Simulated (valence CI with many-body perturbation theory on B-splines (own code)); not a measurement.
## Forbidden lines of Hs102+

Method: relativistic CI+MBPT: four valence electrons over a frozen Dirac-Fock core [He], a basis of 11 s, 11 p, 10 d, 8 f, 5 g, 2 h functions for each j, with the one-electron correlation potential Σ1 (screened to all orders), the two-electron term Σ2, the three-electron term Σ3, Breit, model QED; selected single and double excitations, second order for the rest, scaled by the run's own slope (own B-spline code, finite nucleus).

No measured spectrum was set against this ion. As an estimate, large intervals hold to a few tenths of a per cent, small ones and those within an open d or f shell to about a per cent. Among the levels kept, up to 1400 cm⁻¹ of a level comes from second order outside the variational space, and about a tenth of that is noise between levels of different J, which matters for small intervals.

Lines 1 to 50 of 119 in falling wavelength, among levels below 3015.3 Ry, chosen from the decays that carry over 1 % of a level's rate. Wavelengths and rates use the calculated energies. Electric multipoles are in the length gauge, E1 and E2 with the static RPA response of the core. Weak lines are less certain than strong ones. Lines between different terms over intervals too small for the method are left out, as are lines whose strength nearly cancels.

Levels are named by their leading jj configuration (3d3/2^4 stands for four electrons in 3d with j = 3/2), which in mixed levels can hold well under half, so a name can repeat and another be missing. Letters in brackets count levels of one name in rising energy.

| λ vac (nm) | Upper | Lower | Type | A (s⁻¹) | Branch % |
| --- | --- | --- | --- | --- | --- |
| 0.3473 | (2s 2p1/2 2p3/2 3d5/2) J=5 | (2s 2p1/2 2p3/2 3s) J=3 | E2 | 5.66e+10 | 1.5 |
| 0.1358 | (2s 2p1/2 2p3/2 3p3/2) J=3 [a] | (2s 2p1/2^2 3p3/2) J=2 | M1 | 3.48e+12 | 1.9 |
| 0.1357 | (2s 2p1/2 2p3/2^2) J=2 [a] | (2s 2p1/2^2 2p3/2) J=2 | M1 | 4.62e+12 | 2.3 |
| 0.1357 | (2s 2p1/2 2p3/2 3d5/2) J=4 [a] | (2s 2p1/2^2 3d5/2) J=3 | M1 | 3.48e+12 | 2.3 |
| 0.1354 | (2s^2 2p1/2 2p3/2) J=1 | (2s^2 2p1/2^2) J=0 | M1 | 4.01e+12 | 100.0 |
| 0.1352 | (2s^2 2p1/2 2p3/2) J=2 | (2s^2 2p1/2^2) J=0 | E2 | 1.22e+11 | 100.0 |
| 0.1352 | (2s 2p1/2 2p3/2 3d5/2) J=5 | (2s 2p1/2^2 3d5/2) J=3 | E2 | 1.16e+11 | 3.0 |
| 0.1340 | (2s^2 2p3/2 3p1/2) J=1 | (2s^2 2p1/2 3p1/2) J=0 | M1 | 2.05e+12 | 2.4 |
| 0.1338 | (2s^2 2p3/2^2) J=2 | (2s^2 2p1/2 2p3/2) J=2 | M1 | 3.08e+12 | 23.5 |
| 0.1338 | (2s^2 2p3/2^2) J=2 | (2s^2 2p1/2 2p3/2) J=2 | E2 | 2.22e+11 | 1.7 |
| 0.1337 | (2s^2 2p3/2^2) J=2 | (2s^2 2p1/2 2p3/2) J=1 | M1 | 3.06e+12 | 23.3 |
| 0.1333 | (2s^2 2p3/2 3p3/2) J=1 | (2s^2 2p1/2 3p3/2) J=1 | M1 | 2.59e+12 | 1.7 |
| 0.1333 | (2s^2 2p3/2 3p3/2) J=3 | (2s^2 2p1/2 3p3/2) J=2 | M1 | 3.12e+12 | 2.0 |
| 0.1332 | (2s^2 2p3/2 3d5/2) J=4 | (2s^2 2p1/2 3d5/2) J=3 | M1 | 3.11e+12 | 20.2 |
| 0.1326 | (2s^2 2p3/2 3p3/2) J=2 | (2s^2 2p1/2 3p3/2) J=1 | M1 | 1.56e+12 | 1.0 |
| 0.1326 | (2s^2 2p3/2 3p3/2) J=2 | (2s^2 2p1/2 3p3/2) J=2 | M1 | 1.56e+12 | 1.0 |
| 0.1325 | (2s^2 2p3/2 3p1/2) J=2 | (2s^2 2p1/2 3p1/2) J=1 | M1 | 3.11e+12 | 4.1 |
| 0.1324 | (2s^2 2p3/2 3p1/2) J=1 | (2s^2 2p1/2 3p1/2) J=1 | M1 | 1.03e+12 | 1.2 |
| 0.1322 | (2s^2 2p3/2^2) J=0 | (2s^2 2p1/2 2p3/2) J=2 | E2 | 3.35e+11 | 2.5 |
| 0.1321 | (2s^2 2p3/2^2) J=0 | (2s^2 2p1/2 2p3/2) J=1 | M1 | 6.31e+12 | 46.6 |
| 0.1319 | (2s^2 2p3/2 3p3/2) J=0 | (2s^2 2p1/2 3p3/2) J=1 | M1 | 3.15e+12 | 1.7 |
| 0.1277 | (2s 2p1/2^2 2p3/2) J=2 | (2s^2 2p1/2^2) J=0 | M2 | 3.05e+10 | 30.7 |
| 0.06808 | (2s 2p1/2^2 3p1/2) J=0 | (2s 2p1/2^2 2p3/2) J=1 | M1 | 3.50e+12 | 9.8 |
| 0.06761 | (2s^2 2p3/2 3p1/2) J=2 | (2s^2 2p3/2^2) J=0 | E2 | 4.74e+12 | 6.3 |
| 0.06760 | (2s^2 2p3/2 3p1/2) J=1 | (2s^2 2p3/2^2) J=0 | M1 | 1.16e+12 | 1.4 |
| 0.06754 | (2s^2 2p1/2 3p1/2) J=1 | (2s^2 2p1/2 2p3/2) J=2 | E2 | 1.22e+13 | 41.1 |
| 0.06754 | (2s^2 2p1/2 3p1/2) J=1 | (2s^2 2p1/2 2p3/2) J=2 | M1 | 2.98e+12 | 10.0 |
| 0.06750 | (2s 2p1/2^2 3p1/2) J=0 | (2s 2p1/2^2 2p3/2) J=2 | E2 | 2.45e+13 | 68.2 |
| 0.06750 | (2s^2 2p1/2 3p1/2) J=1 | (2s^2 2p1/2 2p3/2) J=1 | E2 | 1.22e+13 | 41.2 |
| 0.06750 | (2s^2 2p1/2 3p1/2) J=1 | (2s^2 2p1/2 2p3/2) J=1 | M1 | 5.99e+11 | 2.0 |
| 0.06719 | (2s^2 2p3/2 3p1/2) J=2 | (2s^2 2p3/2^2) J=2 | E2 | 1.71e+13 | 22.7 |
| 0.06719 | (2s^2 2p3/2 3p1/2) J=2 | (2s^2 2p3/2^2) J=2 | M1 | 1.77e+12 | 2.4 |
| 0.06718 | (2s^2 2p3/2 3p1/2) J=1 | (2s^2 2p3/2^2) J=2 | E2 | 1.22e+13 | 14.5 |
| 0.06718 | (2s^2 2p3/2 3p1/2) J=1 | (2s^2 2p3/2^2) J=2 | M1 | 2.94e+12 | 3.5 |
| 0.06713 | (2s^2 2p1/2 3p1/2) J=0 | (2s^2 2p1/2 2p3/2) J=2 | E2 | 2.45e+13 | 41.0 |
| 0.06709 | (2s^2 2p1/2 3p1/2) J=0 | (2s^2 2p1/2 2p3/2) J=1 | M1 | 3.45e+12 | 5.8 |
| 0.05931 | (2s 2p1/2 2p3/2 3p3/2) J=4 | (2s 2p1/2 2p3/2^2) J=2 [b] | E2 | 1.27e+12 | 1.0 |
| 0.05922 | (2s 2p1/2^2 3p3/2) J=2 | (2s 2p1/2^2 2p3/2) J=1 | E2 | 4.23e+12 | 2.4 |
| 0.05881 | (2s 2p1/2 2p3/2 3p3/2) J=4 | (2s 2p1/2 2p3/2^2) J=3 | E2 | 9.75e+12 | 8.0 |
| 0.05880 | (2s^2 2p3/2 3p3/2) J=2 | (2s^2 2p3/2^2) J=0 | E2 | 5.95e+12 | 3.8 |
| 0.05879 | (2s 2p1/2 2p3/2 3p3/2) J=3 [a] | (2s 2p1/2 2p3/2^2) J=2 [a] | E2 | 9.62e+12 | 5.1 |
| 0.05878 | (2s 2p1/2 2p3/2 3p3/2) J=0 [b] | (2s 2p1/2 2p3/2^2) J=2 [b] | E2 | 1.73e+13 | 1.9 |
| 0.05878 | (2s 2p1/2^2 3p3/2) J=2 | (2s 2p1/2^2 2p3/2) J=2 | E2 | 1.02e+13 | 5.8 |
| 0.05874 | (2s 2p1/2 2p3/2 3p3/2) J=1 [d] | (2s 2p1/2 2p3/2^2) J=2 [b] | E2 | 9.66e+12 | 1.1 |
| 0.05873 | (2s^2 2p1/2 3p3/2) J=2 | (2s^2 2p1/2 2p3/2) J=2 | E2 | 1.03e+13 | 8.1 |
| 0.05872 | (2s^2 2p1/2 3p3/2) J=1 | (2s^2 2p1/2 2p3/2) J=2 | E2 | 7.39e+12 | 6.4 |
| 0.05870 | (2s^2 2p1/2 3p3/2) J=2 | (2s^2 2p1/2 2p3/2) J=1 | E2 | 4.46e+12 | 3.5 |
| 0.05869 | (2s^2 2p1/2 3p3/2) J=1 | (2s^2 2p1/2 2p3/2) J=1 | E2 | 7.45e+12 | 6.4 |
| 0.05864 | (2s^2 2p3/2 3p3/2) J=3 | (2s^2 2p3/2^2) J=2 | E2 | 1.19e+13 | 7.7 |
| 0.05863 | (2s^2 2p3/2 3p3/2) J=1 | (2s^2 2p3/2^2) J=2 | E2 | 1.19e+13 | 7.7 |

A run of the calculation behind this took 1.7 min on one thread of Arm Neoverse V2. The host was shared with other jobs, which can slow a run.
